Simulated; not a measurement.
Reactions of `NB(N)Br`.

Computed with an electronic-structure code on PBE0-D4/def2-TZVP structures; ΔE is electronic, products minus reactants. CBS: MP2 limit from def2 TZ/QZ plus the TZ coupled-cluster correction, frozen cores. This one scheme is used for every species. Elements past krypton have def2 core potentials. For Br, In, Mg outer-core shells are correlated without core-valence functions, which leaves a few kJ/mol of doubt a bond. Scalar relativity is left out up to krypton. Each species was taken in one conformer, which may not be the lowest.

```tsv
reaction	CCSD(T)/CBS(def2) (eV)
`NB(N)Br` + `C[O][Mg][O][SiH3]` → `NB(Br)O[SiH3]` + `C[O][Mg][NH2]`	0.73
`NB(N)Br` + `CC` → `CCB(N)N` + HBr	0.94
`NB(N)Br` + `O[Si]Br` → `NB(Br)Br` + `N[Si]O`	0.61
`NB(N)Br` + `COB(F)S` → `COB(N)Br` + `NB(F)S`	-0.06
`NB(N)Br` + `C[O][In]([NH2])[F]` → `COB(N)N` + `[NH2][In]([F])[Br]`	?
```

Fill in the missing values. (Best estimate.)

The program gave: `NB(N)Br` + `C[O][In]([NH2])[F]` → `COB(N)N` + `[NH2][In]([F])[Br]`: -1.37 eV.

Largest T1 diagnostic: 0.016, for `C[O][In]([NH2])[F]`.

Wall times of runs on species here: PBE0-D4/def2-TZVP vibrational analysis (13 runs), 3.5 s to 3.4 min each. They ran on 2 to 4 threads of various AMD EPYC, Arm Neoverse and Intel Xeon processors (where recorded), plus one NVIDIA H100 GPU for one of the runs. Some shared hosts and GPUs; development build.
